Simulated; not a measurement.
Results of a calculation; reference values are marked as such.
Species: Eu35+. Configuration: [Ar] 3d10 (the NIST ground configuration). Level of theory: scalar-relativistic Kohn-Sham, PBEsol, spin-unpolarised, spherical densities, point nucleus (a radial shooting solver on a logarithmic mesh with Libxc functionals).

Normalised radial functions P(r) = r R(r), r in bohr:

r,2s,2p,3s
0.002384,0.8943,0.0467,0.4183
0.002666,0.9683,0.0565,0.4527
0.002982,1.0458,0.0684,0.4887
0.003309,1.1204,0.0817,0.5234
0.003701,1.2031,0.0989,0.5617
0.00414,1.2872,0.1196,0.6005
0.004593,1.3654,0.1425,0.6365
0.005138,1.4484,0.1720,0.6745
0.005747,1.5282,0.2073,0.7108
0.006428,1.6024,0.2495,0.7442
0.007132,1.6637,0.2959,0.7713
0.007978,1.7184,0.3548,0.7948
0.008923,1.7574,0.4243,0.8104
0.009901,1.7758,0.4998,0.8160
0.01107,1.7717,0.5942,0.8102
0.01239,1.7375,0.7039,0.7893
0.01385,1.6676,0.8303,0.7508
0.01537,1.5657,0.9637,0.6968
0.0172,1.4112,1.1256,0.6166
0.01923,1.2057,1.3067,0.5115
0.02134,0.9662,1.4916,0.3903
0.02387,0.6546,1.7074,0.2342
0.0267,0.2882,1.9377,0.0527
0.02986,-0.1284,2.1780,-0.1509
0.03314,-0.5529,2.4046,-0.3548
0.03706,-1.0386,2.6443,-0.5821
0.04146,-1.5366,2.8695,-0.8060
0.046,-1.9909,3.0549,-0.9979
0.05145,-2.4473,3.2166,-1.1708
0.05755,-2.8429,3.3255,-1.2897
0.06437,-3.1504,3.3689,-1.3348
0.07142,-3.3363,3.3415,-1.2949
0.07989,-3.4128,3.2336,-1.1509
0.08936,-3.3534,3.0438,-0.8962
0.09915,-3.1803,2.7997,-0.5637
0.1109,-2.8825,2.4766,-0.1175
0.124,-2.4971,2.1103,0.3916
0.1387,-2.0609,1.7251,0.9225
0.154,-1.6457,1.3732,1.3922
0.1722,-1.2228,1.0228,1.8243
0.1926,-0.8541,0.7203,2.1354
0.2137,-0.5760,0.4920,2.2874
0.239,-0.3509,0.3055,2.2918
0.2674,-0.1970,0.1758,2.1411
0.2991,-0.1010,0.0930,1.8672
0.3318,-0.0497,0.0473,1.5439
0.3712,-0.0208,0.0207,1.1716
0.4151,-0.0077,0.0080,0.8217
0.4606,-0.0027,0.0030,0.5479
0.5152,-0.0008,0.0009,0.3239
0.5763,-0.0002,0.0002,0.1730
0.6446,0.0000,0.0000,0.0825
0.7153,0.0000,0.0000,0.0371
0.8,0.0000,0.0000,0.0137

2s: eigenvalue -9347.4 eV, 1 radial node at r = 0.0289 bohr, <r> = 0.0949 bohr, 90 % of the charge inside 0.147 bohr. 2p: eigenvalue -8487.9 eV, 0 radial nodes, <r> = 0.0837 bohr, 90 % of the charge inside 0.136 bohr. 3s: eigenvalue -3073.8 eV, 2 radial nodes at r = 0.0275, 0.114 bohr, <r> = 0.245 bohr, 90 % of the charge inside 0.358 bohr.

Cost: the run behind this took 0.12 s on one thread (processor not recorded).
